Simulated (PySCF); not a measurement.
Can point charges reproduce the dipole moment of `N#CCC[C@@H](F)[SiH3]`?

Coordinates (GFN2-xTB, Å) and charges (e) from the PBE0/pcSseg-1 density (PySCF):

| atom | x | y | z | Mulliken | IAO | Hirshfeld | ESP-fitted |
| --- | --- | --- | --- | --- | --- | --- | --- |
| N1 | -2.555 | 1.796 | 0.950 | -0.2479 | -0.2521 | -0.2312 | -0.4801 |
| C2 | -2.267 | 0.868 | 0.347 | +0.0389 | +0.1384 | +0.0872 | +0.3736 |
| C3 | -1.874 | -0.284 | -0.422 | -0.1851 | -0.3011 | -0.0406 | -0.2311 |
| C4 | -0.423 | -0.146 | -0.909 | -0.2592 | -0.2585 | -0.0671 | +0.0146 |
| C5 | 0.571 | -0.186 | 0.244 | -0.0974 | -0.0824 | -0.0199 | +0.0206 |
| F6 | 0.495 | -1.447 | 0.839 | -0.3442 | -0.3355 | -0.1179 | -0.2361 |
| Si7 | 2.398 | 0.107 | -0.280 | +0.5140 | +0.5980 | +0.3197 | +0.2877 |
| H8 | -1.967 | -1.175 | 0.206 | +0.1826 | +0.1878 | +0.0652 | +0.1304 |
| H9 | -2.556 | -0.383 | -1.271 | +0.1733 | +0.1817 | +0.0703 | +0.1165 |
| H10 | -0.203 | -0.966 | -1.595 | +0.1455 | +0.1516 | +0.0489 | +0.0559 |
| H11 | -0.297 | 0.797 | -1.444 | +0.1475 | +0.1517 | +0.0513 | +0.0438 |
| H12 | 0.258 | 0.516 | 1.026 | +0.1549 | +0.1486 | +0.0389 | +0.1038 |
| H13 | 2.474 | 1.476 | -0.788 | -0.0775 | -0.1168 | -0.0700 | -0.0776 |
| H14 | 2.711 | -0.864 | -1.329 | -0.0781 | -0.1109 | -0.0700 | -0.0674 |
| H15 | 3.232 | -0.100 | 0.899 | -0.0671 | -0.1006 | -0.0650 | -0.0546 |

Q: What dipole does each set of charges give (1 e·Å = 4.803 D), and what does the density give?

A: The full density gives (1.40, -1.54, -2.80) D, 3.49 D in size; dipole vectors point from the negative to the positive end.

| scheme | μx | μy | μz | size (D) | share of the full size (%) | angle to the full dipole (°) |
| --- | --- | --- | --- | --- | --- | --- |
| Mulliken | 2.65 | -0.07 | -3.50 | 4.39 | 126 | 27 |
| IAO | 2.11 | 0.24 | -3.12 | 3.78 | 108 | 31 |
| Hirshfeld | 1.43 | -1.13 | -1.94 | 2.66 | 76 | 9 |
| ESP-fitted | 1.39 | -1.54 | -2.79 | 3.48 | 100 | 0 |

Q: Which set comes closest?

A: Length of the difference vector: ESP-fitted 0.02 D, Hirshfeld 0.95 D, IAO 1.94 D, Mulliken 2.05 D. Closest: ESP-fitted. ESP charges are fitted to the potential around the molecule, whose slowest-falling term is the dipole's. The schemes that divide the density aren't constrained to reproduce the dipole.

Q: What is left for the Hirshfeld atoms' own dipoles?

A: The shares of the density sum to the whole, so what Σ q r misses lies in dipoles about the nuclei. The atomic dipoles sum to (1.40, -1.54, -2.80) − (1.43, -1.13, -1.94) = (-0.03, -0.41, -0.86) D, 0.95 D in size.

Q: With the origin at the mean of the coordinates, (0.000, 0.001, -0.235) Å, which are the largest single terms, by size, of the Hirshfeld dipole along the direction of the full one?

A: N1 +3.08, Si7 +1.46, H14 -0.79, C2 -0.74, H10 +0.34 D; all 15 atoms together +2.63 D. The single terms depend on the origin, their sum doesn't.

Q: Give the size of the full dipole in other units.

A: 3.49 D = 1.372 au = 0.726 e·Å = 11.63 × 10⁻³⁰ C·m.

Geometry: GFN2-xTB, one conformer, isolated molecule.

Shape of the structure used: `[N:1]#[C:2][CH2:3][CH2:4][C@@H:5]([F:6])[SiH3:7]`: C2–C3–C4–C5 67°, C3–C4–C5–F6 64°.

The PBE0/pcSseg-1 NMR shielding run behind this (15 atoms in its input) took 38 s of wall time on one thread of Arm Neoverse N1, with a peak memory of 0.75 GiB. The host was shared, so the time is rough.
